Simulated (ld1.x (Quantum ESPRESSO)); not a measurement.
**Plane-wave convergence, TM semilocal potential for plutonium (Pu)**

plutonium, norm-conserving Troullier–Martins (semilocal form), made with ld1.x (Quantum ESPRESSO) 7.5 (PBE, scalar-relativistic). Core [Rn], reference 5f6 6d0 7s2 7p0. Waves: 7s (bound): rc 3.45 bohr; 6d (bound, empty): rc 2.60 bohr; 5f (bound): rc 1.55 bohr; 7p (bound, empty): rc 3.75 bohr. Local part: the p channel. Core correction: Bessel-smoothed model core inside 1.30 bohr.

The pseudo-atom Hamiltonian at the reference potential is diagonalised in spherical Bessel functions j_l(qr) that vanish at 20 bohr, with q² up to the cutoff. All-electron valence levels (Ry): 7s -0.2831, 6d -0.0967, 5f -0.1449, 7p -0.0707.

**Question.** How do the lowest levels (Ry) of each channel move with the cutoff, and are there ghosts?

**Answer.**

```json
{"cutoff (Ry)": "8", "s #1": "-0.2826", "d #1": "-0.0928", "f #1": "0.0836", "p #1": "-0.0705", "p #2": "0.0537", "Σ f·Δε (mRy)": "1372.0"}
{"cutoff (Ry)": "15", "s #1": "-0.2830", "d #1": "-0.0965", "f #1": "0.0835", "p #1": "-0.0706", "p #2": "0.0537", "Σ f·Δε (mRy)": "1370.9"}
{"cutoff (Ry)": "25", "s #1": "-0.2831", "d #1": "-0.0967", "f #1": "0.0835", "p #1": "-0.0706", "p #2": "0.0536", "Σ f·Δε (mRy)": "1370.5"}
{"cutoff (Ry)": "40", "s #1": "-0.2831", "d #1": "-0.0967", "f #1": "0.0834", "p #1": "-0.0706", "p #2": "0.0536", "Σ f·Δε (mRy)": "1369.7"}
{"cutoff (Ry)": "60", "s #1": "-0.2831", "d #1": "-0.0967", "f #1": "0.0323", "p #1": "-0.0706", "p #2": "0.0536", "Σ f·Δε (mRy)": "1063.4"}
{"cutoff (Ry)": "90", "s #1": "-0.2831", "d #1": "-0.0967", "f #1": "-0.1323", "p #1": "-0.0706", "p #2": "0.0536", "Σ f·Δε (mRy)": "75.8"}
{"cutoff (Ry)": "120", "s #1": "-0.2831", "d #1": "-0.0967", "f #1": "-0.1447", "p #1": "-0.0706", "p #2": "0.0536", "Σ f·Δε (mRy)": "1.1"}
{"cutoff (Ry)": "180", "s #1": "-0.2831", "d #1": "-0.0967", "f #1": "-0.1449", "p #1": "-0.0706", "p #2": "0.0536", "Σ f·Δε (mRy)": "0.2"}
{"cutoff (Ry)": "400", "s #1": "-0.2831", "d #1": "-0.0967", "f #1": "-0.1449", "p #1": "-0.0706", "p #2": "0.0536", "Σ f·Δε (mRy)": "0.0"}
```

Result: no extra level below or beside the all-electron valence levels (s, d, f, p tested); the semilocal form is local in each channel, so this says nothing of the separable form that plane-wave codes build from it; 10 mRy is reached at 110 Ry and 1 mRy at 140 Ry.

Its largest configuration-test error is -772 meV.

Timing: the calculation behind this took 2.8 s (wall time) on one thread (processor not recorded).
